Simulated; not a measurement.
Values are calculated unless marked as measured or tabulated.
Q: The mean radii <r> (bohr) of the occupied orbitals of an atom or ion are listed with their occupations. Code: a radial shooting solver on a logarithmic mesh with Libxc functionals. Model: non-relativistic Kohn-Sham, TPSS, spin-polarised, spherical densities, point nucleus; meta-GGA in the generalised Kohn-Sham scheme.

orbital  occ.      <r>
1s          2  0.01699
2s          2  0.07120
2p          6  0.06008
3s          2   0.1776
3p          6   0.1687
3d         10   0.1464
4s          2   0.3801
4p          6   0.3800
4d         10   0.3771
4f         14   0.3650
5s          2   0.7492
5p          6   0.7710

Name the element and its charge. Open shells, if any, are filled with parallel spins first.

A: Z = 89, actinium, charge +21: Ac21+ in [Xe] 4f14. The 1s radius gives Z: for a bare nucleus <r> = 1.5/Z, 0.01685 bohr for Z = 89, and screening makes it slightly larger (0.01699 here). The occupations add up to 68, and the charge is Z minus that.

The calculation behind this took 0.19 s of wall time on one thread (processor not recorded).
